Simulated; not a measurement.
Calculated with an electronic-structure code (gas phase, PBE0-D4/def2-TZVP geometries, no zero-point term in ΔE). CBS: MP2 limit from def2 TZ/QZ plus the TZ coupled-cluster correction, frozen cores. This one scheme is used for every species. DFT in def2-TZVPP. B3LYP here is the variant with VWN-RPA as its local correlation; programs differ in this. Elements past krypton have def2 core potentials. For Sn outer-core shells are correlated without core-valence functions, which leaves a few kJ/mol of doubt a bond. One conformer a species, not always the lowest.

Reaction (ligand exchange at the Sn–C bond): `[CH3][Sn]([Cl])([Cl])[Cl]` + NH₃ → `[NH2][Sn]([Cl])([Cl])[Cl]` + CH₄

`[CH3][Sn]([Cl])([Cl])[Cl]`:

Z-matrix (Å, degrees):
```
C
Sn 1 2.113
H 1 1.089 2 108.5
H 1 1.089 2 108.5 3 120.0
H 1 1.089 2 108.5 3 -120.0
Cl 2 2.309 1 112.0 3 179.0
Cl 2 2.309 1 112.1 3 -61.0
Cl 2 2.309 1 112.0 3 59.0
```

NH₃:

Z-matrix (Å, degrees):
```
N
H 1 1.013
H 1 1.013 2 107.1
H 1 1.013 2 107.1 3 -114.5
```

`[NH2][Sn]([Cl])([Cl])[Cl]`:

```xyz
7

N    -1.366    0.200   -0.059
Sn    0.599   -0.041    0.182
Cl    0.936   -1.569    1.860
Cl    1.749   -0.803   -1.672
Cl    1.506    1.988    0.753
H    -1.587    0.890   -0.767
H    -1.836   -0.665   -0.297
```

CH₄:

Cartesian coordinates in Å:
```
C 0.000 0.000 0.000
H 0.094 1.072 -0.169
H -0.876 -0.194 0.618
H 0.891 -0.367 0.508
H -0.109 -0.510 -0.956
```

```
         level  ΔE (kJ/mol)  difference from CCSD(T)/CBS
     revPBE-D4         -4.5                         -2.7
       BLYP-D4         -7.1                         -5.3
     r2SCAN-D4         -5.7                         -3.9
  CAM-B3LYP-D4         -6.2                         -4.4
       ωB97M-V         -3.2                         -1.4
           PBE         -3.0                         -1.2
        revPBE         -3.1                         -1.3
          BLYP         -6.9                         -5.1
         B3LYP         -5.4                         -3.6
       r2SCAN0         -3.4                         -1.6
       LC-ωPBE         -4.1                         -2.3
   HF/def2-SVP         -5.4                         -3.6
 CCSD/def2-SVP        -11.1                         -9.3
 HF/def2-TZVPP         -8.0                         -6.2
  HF/CBS(def2)         -8.2                         -6.4
CCSD/CBS(def2)         -1.2                          0.6
   CCSD(T)/CBS         -1.8                            0
```

Largest T1 diagnostic among the species: 0.011.

At CCSD(T), def2-SVP lies −10.1 kJ/mol from the extrapolated value and def2-TZVPP −1.6 kJ/mol. Leaving LDA and LC-ωPBE aside and taking each functional with its dispersion term where it has one, the values, not all of them listed here, spread over 7.7 kJ/mol, from B97M-V to HSE06-D4. In def2-TZVPP, CCSD(T) changes the Hartree–Fock value by +4.6 kJ/mol (the triples alone add −0.6 kJ/mol) and MP2 changes it by +5.8 kJ/mol.

CCSD(T)/CBS has its own doubt, a few kJ/mol and more with outer-core shells, so smaller differences from it don't rank the levels.

Wall-clock times of runs on species here (4 to 8 atoms): BLYP-D4/def2-TZVPP single point (4 runs), 0.25 to 6 s each; PBE0-D4/def2-TZVPP single point (4 runs), 0.25 to 10 s each; r2SCAN-D4/def2-TZVPP single point (4 runs), 0.6 to 12 s each; B3LYP-D4/def2-TZVPP single point (4 runs), 0.4 to 15 s each; wB97M-V/def2-TZVPP single point (4 runs), 0.9 to 32 s each; PBE0-D4/def2-TZVP vibrational analysis (4 runs), 1.7 s to 8.9 min each. They ran on 2 to 4 threads of AMD EPYC 7R13 or Intel Xeon Platinum 8488C (where recorded). Some hosts were shared, so the times are rough. The program was a development build.
